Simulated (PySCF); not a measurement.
# Correlation energy of Md (mendelevium, neutral)

[Rn] 5f12 7s2 7p1, one real determinant (an excited configuration). Calculation: PySCF 2.14, in cc-pVDZ-X2C; the spin-free X2C one-electron Hamiltonian (Gaussian nucleus). Frozen: [Xe] 4f14 5d10; 23 electrons correlated.

MP2 pair energies summed by pair of shells (mhartree):

```csv
pair,energy,share (%)
5f-5f,-337.77,39.2
5f-6p,-267.37,31.0
6p-6p,-95.83,11.1
5f-6s,-45.71,5.3
6p-7s,-31.73,3.7
5f-7s,-26.36,3.1
6s-6p,-21.15,2.5
7s-7s,-12.73,1.5
7s-7p,-8.86,1.0
6p-7p,-4.86,0.6
5f-7p,-3.99,0.5
6s-6s,-3.77,0.4
6s-7s,-1.41,0.2
6s-7p,-0.26,0.0
```

Total MP2 correlation energy: -861.80 mhartree.

Same-spin part -325.36 and opposite-spin part -536.44 mhartree; SCS-MP2 scales them by 1/3 and 6/5 to -752.18 mhartree.

The basis was made for the ground configuration and has no added diffuse functions, which can raise the energy of the promoted electron.

The reference is one real determinant that mixes LS terms of this configuration.
